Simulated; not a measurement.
Consider the atomization: `C[SiH]([SiH3])[SbH2]` → C• + 9 H• + Sb• + 2 Si•.

Gas-phase electronic energies from the program, PBE0-D4/def2-TZVP geometries. CCSD(T)/CBS is the MP2 limit (def2-TZVPP, def2-QZVPP) plus CCSD(T) − MP2 in def2-TZVPP, frozen cores. This one scheme is used for every species, atoms too. Functionals use def2-TZVPP. HSE06 is defined as in plane-wave codes. Open shells (•) are unrestricted, without spin–orbit coupling. Spin–orbit coupling would lower the free atoms: a little for C, Si. Elements past krypton have def2 core potentials. Bonds to Sb are less sure, by a few kJ/mol each and by 10 to 20 or more in all where they break to atoms, as the def2 sets lack core-valence functions.

| level | ΔE (kcal/mol) | difference from CCSD(T)/CBS |
| --- | --- | --- |
| HSE06-D4 | 926.4 | -8.9 |
| PBE-QIDH | 919.4 | -15.9 |
| PBE | 923.4 | -11.9 |
| r2SCAN | 930.0 | -5.3 |
| r2SCANh | 927.0 | -8.3 |
| CAM-B3LYP | 929.0 | -6.3 |
| LC-ωPBE | 917.2 | -18.1 |
| CCSD/def2-TZVPP | 900.1 | -35.2 |
| MP2/def2-QZVPP | 912.6 | -22.7 |
| MP2/CBS(def2) | 922.7 | -12.6 |
| CCSD(T)/CBS | 935.3 | 0 |

Largest T1 diagnostic among the species: 0.013.

From BLYP to BHLYP (50 % exact exchange), in def2-TZVPP and without D4, ΔE moves by +1.5 kcal/mol. At CCSD(T), def2-SVP lies −66.8 kcal/mol from the extrapolated value and def2-TZVPP −25.0 kcal/mol: correlation converges slowly with the basis, and small sets miss more of it in the bonded molecule than in its fragments. The D4 term adds +13.1 kcal/mol with B3LYP and +7.0 kcal/mol with PBE0; it sums over pairs of atoms, weighted by their polarisabilities, and B3LYP, whose exchange is more repulsive, gets the larger term.

B3LYP here is the variant with VWN-RPA as its local correlation; programs differ in this.

For atomizations the MP2-based limit and the directly extrapolated one differ by several kJ/mol either way, and by 10 to 25 for some Ge, Se and Sn compounds, so smaller differences from it don't rank the levels.

Wall-clock times of runs on species here (13 atoms): LC-wPBE/def2-TZVPP single point, 4.5 s; PBE0-D4/def2-TZVPP single point, 8 s; CCSD(T)/def2-SVP single point, 12 s; PBE0-D4/def2-TZVP relaxation, 65 s; PBE0-D4/def2-TZVP vibrational analysis, 5.2 min; CCSD(T)/def2-TZVPP single point, 10 min. They ran on 4 threads of Arm Neoverse N1 (where recorded). Some hosts were shared, so the times are rough. The program was a development build.
